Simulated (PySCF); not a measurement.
## Predicted spectroscopic data

PySCF calculation with geometry: GFN2-xTB and σ from GIAO-PBE0/pcSseg-1; one averaged value for each set of equivalent atoms, a single conformation, non-relativistic, isolated molecule.

Referencing at the same level of theory: ¹H, ¹³C vs TMS. Where no couplings were computed, multiplicities follow the n + 1 count of equivalent neighbours, and m marks all less simple cases (inequivalent or close neighbours, rings, F or P nearby). Shifts are as computed. Against solution values, carbons near 30 ppm lie about +3 ppm off and those near 130 ppm about +5 ppm. Of 1211 compounds with measured shifts, 218 miss one by over three times the rms of a fit or turn the order of signals round; such compounds aren't used in these exercises.

Compound 1 (C₄H₁₀OSi₂). ¹H NMR (500 MHz, computed): δ 4.93 (m, 2H), 4.35 (m, 2H), 3.93 (s, 3H), 1.98 (s, 3H). ¹³C{¹H} NMR (computed): δ 176.4, 139.9, 59.0, 17.9. Structure: `InChI=1S/C4H10OSi2/c1-3-4(5-2)7-6-3/h6-7H2,1-2H3`.

Compound 2 (C₆H₄N₂O). ¹H NMR (500 MHz, computed): δ 8.06 (d, 1H), 7.38 (d, 1H), 7.28 (m, 1H), 6.91 (m, 1H). ¹³C{¹H} NMR (computed): δ 167.1 (C), 153.9 (CH2), 144.8 (CH), 123.4 (CH), 117.7 (C), 105.3 (C). Structure: `InChI=1S/C6H4N2O/c1-8-6-5(4-7)2-3-9-6/h2-3H,1H2`.

Compound 3 (C₃H₁₀N₂O₂Si₃). ¹H NMR (500 MHz, computed): δ 7.64 (m, 1H), 7.45 (m, 1H), 7.16 (m, 1H), 5.60 (s, 2H), 5.03 (s, 2H), 4.49 (s, 3H). ¹³C{¹H} NMR (computed): δ 141.9 (CH), 139.6 (CH), 122.4 (CH). Structure: `[SiH3]O[SiH2]O[SiH2]n1ccnc1`.

Time and hardware: 3 timed runs behind this (PBE0/pcSseg-1 NMR shielding; inputs of 13 to 20 atoms) took 48 to 99 s of wall time each, on one thread of Arm Neoverse N1 or Intel Xeon at 2.7 GHz (where recorded). Some hosts were shared with other jobs.
